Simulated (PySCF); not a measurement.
Distorted geometries of Bi(CH3)2Br3

Bi(CH3)2Br3 (singlet). PySCF 2.14.0, RKS PBE0, Bi def2-SVP with ECP60, C def2-SVP, H def2-SVP, Br def2-SVP; non-relativistic Hamiltonian with scalar-relativistic core potentials where named; density fitting; no spin-orbit coupling. Relaxed geometry:

```xyz
12

Bi    0.0000    0.0000    0.0000
C     0.0000    0.0000    2.2457
H    -1.0608    0.0000    2.5203
H     0.5304   -0.9186    2.5203
H     0.5304    0.9186    2.5203
C     0.0000    0.0000   -2.2457
H    -1.0608    0.0000   -2.5203
H     0.5304    0.9186   -2.5203
H     0.5304   -0.9186   -2.5203
Br    2.6814    0.0000    0.0000
Br   -1.3407    2.3221    0.0000
Br   -1.3407   -2.3221    0.0000
```

Problem. Order these distorted geometries by energy above the relaxed one, lowest first.
A.
```xyz
12

Bi    0.0698    0.0763   -0.0886
C    -0.0827   -0.0868    2.2271
H    -1.0750   -0.0174    2.4784
H     0.5083   -0.8713    2.5487
H     0.5610    0.9493    2.6139
C    -0.0157   -0.0985   -2.2307
H    -1.0362    0.0135   -2.4897
H     0.4952    0.8587   -2.4668
H     0.5320   -0.8892   -2.5612
Br    2.7039   -0.0311   -0.0771
Br   -1.3221    2.3709    0.0323
Br   -1.3385   -2.2743    0.0137
```
B.
```xyz
12

Bi    0.1049    0.1624    0.1059
C    -0.0765    0.0552    2.0114
H    -1.0791    0.0962    2.3887
H     0.5103   -0.8834    2.4163
H     0.5245    0.9151    2.5709
C     0.0663   -0.1520   -2.2921
H    -1.0602    0.0017   -2.4571
H     0.4415    0.8753   -2.4928
H     0.5727   -0.9835   -2.5462
Br    2.6270   -0.0847    0.0572
Br   -1.2374    2.4653    0.1658
Br   -1.3939   -2.4675    0.0720
```
C.
```xyz
12

Bi   -0.0488    0.0185    0.0617
C    -0.0773   -0.1747    2.1789
H    -1.1214    0.2091    2.7083
H     0.5069   -0.7300    2.4941
H     0.4317    1.0104    2.6564
C     0.1202    0.1849   -2.2890
H    -1.1374   -0.2209   -2.6000
H     0.4507    1.0517   -2.4709
H     0.5759   -0.8640   -2.7125
Br    2.6545   -0.0243   -0.1139
Br   -1.2046    2.0434    0.0913
Br   -1.1504   -2.5041   -0.0043
```

Solution. A (1.11 eV), B (2.26 eV), C (5.93 eV).

Problem. Which forces (eV/Å) act in the one that lies 1.11 eV up?

Solution. 
```
Bi  -0.88 -1.05  2.38
C    4.25  5.71 -0.58
H   -2.91 -0.08  0.51
H    1.05 -2.45  0.43
H   -2.07 -2.80 -1.25
C    0.00  4.27  0.25
H   -1.39 -0.38 -0.41
H   -0.08 -0.38 -0.32
H    1.52 -2.94 -0.92
Br   0.21  0.07  0.01
Br   0.19 -0.11 -0.09
Br   0.11  0.14 -0.01
```
Forces carry noise of the integration grid, about 0.01 to 0.03 eV/Å.

No frequency check is given that shows the relaxed geometry to be a minimum.

Timing: 4 timed runs behind this (inputs of 12 atoms) took 12 to 82 s of wall time each, on 4 threads of Intel Xeon 6975P-C (Granite Rapids). The hosts were shared, so the times are rough.
